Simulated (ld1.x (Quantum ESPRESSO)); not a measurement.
## Pu (Z = 94): one change to a TM semilocal potential, before and after

```json
{"Element": "plutonium (Pu)", "Generator": "ld1.x (Quantum ESPRESSO) 7.5", "Type": "norm-conserving Troullier–Martins (semilocal form)", "Functional": "LDA (PZ)", "Relativity": "scalar-relativistic", "Frozen core": "[Rn]", "Valence charge": "8", "Reference configuration": "5f6 6d0 7s1.5 7p0.5", "Partial waves": "7s (bound): rc 3.70 bohr; 7p (bound): rc 3.65 bohr; 6d (bound, empty): rc 3.15 bohr; 5f (bound): rc 1.30 bohr", "Local potential": "the f channel", "Core correction": "none"}
```

Change: all radii scaled by about 0.77 (s 2.84, p 2.80, d 2.42, f 1.00 bohr).

Cutoffs: the cutoffs (Ry, on a coarse ladder) from which the occupation-weighted sum of valence levels, in a spherical-Bessel basis at the reference potential, stays within 10 and 1 mRy of its value at 400 Ry; they do not see the model core or the augmentation charge, which bear on the density cutoff. Errors are all-electron minus pseudo energies relative to the spin-unpolarised reference configuration.

Question: What does the change do?

Answer: The potential gets harder (140 Ry and 160 Ry → 180 Ry and 230 Ry); the p channel binds one level more than in the base; the number of tests that count goes from 9 to 0; neither file shows a bound ghost at the reference potential, the only one tested. A smaller radius makes the pseudo-wave follow the all-electron one further in, where it bends more sharply, so more plane waves are needed. A semilocal file is local in each channel, so a ghost entry of none says nothing of the separable form that plane-wave codes build from it.

```csv
quantity,base,changed
"cutoff, loose",140 Ry,180 Ry
"cutoff, tight",160 Ry,230 Ry
loose cutoff by channel (10 mRy a level),"s 6 Ry, p 6 Ry, f 110 Ry","s 6 Ry, p 6 Ry, f 140 Ry"
bound ghosts,none,none
"tests counted (converged, no solver errors)",9 of 9,0 of 9
```

Base: These tests converged, but a pseudo level misses the all-electron one widely, so the file describes the atom poorly there or has found another state: 5f4 6d0 7s0 7p0: empty 7p by 3.6 eV. Changed file: Tests not counted: all (the test run did not reproduce the reference configuration, from which every error is measured).

Timing: of two timed runs behind this, the shorter took 3.9 s of wall time and the longer 5.2 s, on one thread (processor not recorded).
